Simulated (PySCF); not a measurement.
CH2O3, SMILES O=C(O)O. Atoms are numbered in the order given.

```xyz
6

O      0.0000     1.0885    -0.6780
C      0.0000     0.0000     0.0980
O      0.0000     0.0000     1.3027
O      0.0000    -1.0885    -0.6780
H      0.0000     1.8517    -0.0802
H      0.0000    -1.8517    -0.0802
```
Charge 0, spin multiplicity 1.

The structure is a stationary point at B3LYP-D3(BJ)/def2-SVP. One conformer was computed; it need not be the lowest.

All values below come from PySCF with M06-2X/def2-TZVPD.

ESP charges are fitted to the potential on shells at 1.4 to 2.0 van der Waals radii. Atomic charges (e):

```csv
atom,meta-Löwdin,ESP fit,IAO
O1,-0.46,-0.49,-0.49
C2,0.70,0.72,0.73
O3,-0.52,-0.56,-0.53
O4,-0.46,-0.49,-0.49
H5,0.37,0.41,0.39
H6,0.37,0.41,0.39
```
